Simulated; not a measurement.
Trial structure: Si(SiH3)4, start shape: square pyramidal with the centre at the apex.

```xyz
17

Si     0.0000     0.0000     1.0759
Si     2.1157     0.0000     0.0893
H      3.1531     0.0000     1.1450
H      2.2687    -1.2082    -0.7516
H      2.2687     1.2082    -0.7516
Si     0.0000     2.1157     0.0893
H      0.0000     1.9739    -1.3838
H     -1.2082     2.8583     0.5128
H      1.2082     2.8583     0.5128
Si    -2.1157     0.0000     0.0893
H     -1.9739     0.0000    -1.3838
H     -2.8583    -1.2082     0.5128
H     -2.8583     1.2082     0.5128
Si     0.0000    -2.1157     0.0893
H      0.0000    -3.1531     1.1450
H     -1.2082    -2.2687    -0.7516
H      1.2082    -2.2687    -0.7516
```
Charge 0, spin multiplicity 1.

Describe the outcome of relaxing it with PBE0/def2-TZVP, restricted.

After 15 energy evaluations the energy has fallen by 24.3 kcal/mol and the intended bonds are there, in a shape that is four-coordinate with largest angles of 117° and 117°, with a short Si···Si contact of 2.89 Å. The end point (Cs): saddle of order 2, 140i, 69i cm⁻¹. The lowest imaginary mode moves mainly H8, H13, H11, H7, H9. The symmetry of the start probably held the run here.
Displaced along the imaginary mode, the structure relaxes by a further 53.2 kcal/mol and now the bonds are those of the previous point, in a shape that is tetrahedral (now against before: Si–Si 2.34 against 2.44/2.45 Å; sorted bond angles differing by up to 37°; H–Si–Si–Si torsions 60° against 5/16/42°). The end point (Td): minimum.

Final distances Si1–Si2 2.341 Å, Si1–Si6 2.341 Å, Si1–Si10 2.341 Å, Si1–Si14 2.341 Å; angles at Si1 109, 109, 109, 109, 109, 110°.

Bonds are judged by distance (1.2 times the sum of covalent radii, 1.32 for bridging hydrogen, 1.5 where pieces are held stiffly; atoms across a flat four-ring of two O, N, S or halogen bridges, and doubly bridged s-block atoms, are not joined).
